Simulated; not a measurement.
Computed with an electronic-structure code on PBE0-D4/def2-TZVP structures; ΔE is electronic, products minus reactants. CCSD(T)/CBS is the MP2 limit (def2-TZVPP, def2-QZVPP) plus CCSD(T) − MP2 in def2-TZVPP, frozen cores. This one scheme is used for every species. DFT in def2-TZVPP. HSE06 is defined as in plane-wave codes. Each species was taken in one conformer, which may not be the lowest.

Consider the ligand exchange at a B–C bond: `N=CB[SiH3]` + CH₃SH → `CSB[SiH3]` + `C=N`.

**Question.** Is it downhill or uphill in electronic energy at CCSD(T)/CBS, and by how much? (Best estimate.)

**Answer.** Computed: Downhill: ΔE = -119.3 kJ/mol.

**Question.** What do these levels give: revPBE-D4, B97M-V, ωB97X-V, revPBE, HSE06, RPA@PBE/def2-TZVPP, HF/def2-SVP, HF/def2-TZVPP, MP2/def2-TZVPP, SCS-MP2/def2-TZVPP, CCSD(T)/def2-TZVPP, HF/def2-QZVPP? (Estimate.)

**Answer.** Computed: revPBE-D4 -122.6, B97M-V -120.4, ωB97X-V -114.5, revPBE -119.0, HSE06 -119.7, RPA@PBE/def2-TZVPP -117.7, HF/def2-SVP -101.7, HF/def2-TZVPP -100.4, MP2/def2-TZVPP -124.4, SCS-MP2/def2-TZVPP -117.9, CCSD(T)/def2-TZVPP -119.4, HF/def2-QZVPP -99.5 kJ/mol.

Largest T1 diagnostic among the species: 0.015.

In def2-TZVPP, CCSD(T) changes the Hartree–Fock value by −19.0 kJ/mol (the triples alone add −4.8 kJ/mol) and MP2 changes it by −24.0 kJ/mol. Leaving LDA and LC-ωPBE aside and taking each functional with its dispersion term where it has one, the values, not all of them listed here, spread over 10.0 kJ/mol, from PBE-D4 to BHLYP-D4. LDA lies −5.5 kJ/mol from PBE without D4.

Wall-clock times of runs on species here (5 to 11 atoms): revPBE-D4/def2-TZVPP single point (4 runs), 0.3 to 4.4 s each; BHLYP-D4/def2-TZVPP single point (4 runs), 0.4 to 6 s each; CCSD(T)/def2-QZVPP single point (2 runs), 14 to 21 s each; PBE0-D4/def2-TZVP vibrational analysis (4 runs), 7.5 s to 4 min each. They ran on 2 to 4 threads of various Arm Neoverse and Intel Xeon processors (where recorded). Some hosts were shared with other jobs. The program was a development build.
